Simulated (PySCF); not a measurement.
Vertical excitations of a molecule C6H6O from TDA-LC-ωPBE/def2-SVPD (PySCF), as energy in eV (oscillator strength): 6.61 (0.000), 6.88 (0.214), 6.97 (0.032), 6.99 (0.014), 7.11 (0.051), 7.44 (0.011), 7.68 (0.005), 8.32 (0.014), 8.35 (0.024), 8.39 (0.069). Lowest triplet (TDA): 3.89 eV. The structure is a stationary point at B3LYP-D3(BJ)/def2-SVP. One conformer was computed; it need not be the lowest.

Which structure fits?
A) C#CC1=C(C)OC1
B) C#CC1CC(=O)C1
C) C#C[C@H](C=C)C=O
D) C#CCC1=CCO1

D, C#CCC1=CCO1
